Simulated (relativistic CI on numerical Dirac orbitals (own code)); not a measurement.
**At37+: q coefficients and field-shift factors**

These numbers are calculated, not measured: Dirac-Coulomb-Breit CI, KLI orbitals optimised for each configuration, derivatives by finite differences, unscaled Slater integrals, QED left out (own radial code, finite nucleus).

CI space (outside the closed core [Ar] 3d10): 4s2 4p6 4d10 4f2, 4s2 4p6 4d9 4f3, 4s2 4p6 4d10 4f 5s, 4s2 4p5 4d10 4f3, 4s2 4p6 4d10 4f 5p, 4s2 4p6 4d10 5s2, 4s 4p6 4d10 4f3, 4s2 4p6 4d10 5s 5p. Levels of other configurations are missing.

With x = (α/α₀)² − 1 an excitation energy changes as ω = ω₀ + qx; K = 2q/ω₀ is the relative enhancement. Terms are leading LS components, so labels can repeat. The field-shift factor is F = δν/δ⟨r²⟩ for the transition from the lowest level.

Lowest level 4s2 4p6 4d10 4f2 3H_4.

```
                Level  ω₀ (cm⁻¹)  q (cm⁻¹)  F (GHz/fm²)
4s2 4p6 4d10 4f2 3F_2      29564      4843        0.671
4s2 4p6 4d10 4f2 3H_5      68574     67950         4.75
4s2 4p6 4d10 4f2 1G_4      85479     67340         4.95
4s2 4p6 4d10 4f2 3F_3      87002     68810         5.05
4s2 4p6 4d10 4f2 3P_0     111798     13150         2.38
4s2 4p6 4d10 4f2 3H_6     114727     90420         6.69
4s2 4p6 4d10 4f2 3P_2     131180     66700         5.59
4s2 4p6 4d10 4f2 3P_1     153609     69640         6.06
4s2 4p6 4d10 4f2 3F_4     161343    137100         9.89
4s2 4p6 4d10 4f2 1I_6     172292    112000         8.71
4s2 4p6 4d10 4f2 3P_2     211645    134500         10.5
4s2 4p6 4d10 4f2 1S_0     310042    124900         11.5
4s2 4p6 4d9 4f3 5H°_3    2030029     22950         50.2
4s2 4p6 4d9 4f3 5H°_4    2030325     16380         50.1
4s2 4p6 4d9 4f3 5G°_2    2037467     23690         49.8
4s2 4p6 4d9 4f3 5I°_5    2050500     17740         50.4
4s2 4p6 4d9 4f3 3D°_2    2066144     20100         50.5
4s2 4p6 4d9 4f3 5K°_6    2070467     14710         50.5
4s2 4p6 4d9 4f3 3L°_7    2071201     11930         50.4
4s2 4p6 4d9 4f3 5D°_1    2075268     26350         50.9
4s2 4p6 4d9 4f3 5H°_5    2090368     73640         54.2
4s2 4p6 4d9 4f3 3F°_4    2091758     36400         51.9
4s2 4p6 4d9 4f3 5F°_3    2098447     56580           53
```

At this charge energies of transitions that change n are usually good to better than 1 %, and those within a shell (Δn = 0) to a few per cent. Terms inside the open d or f shell come out 10 to 20 % too wide with unscaled integrals.

Question: Which transition from the lowest level has the largest |K|?

Answer: 4s2 4p6 4d10 4f2 3H_5 at 68574 cm⁻¹, K = 1.98.
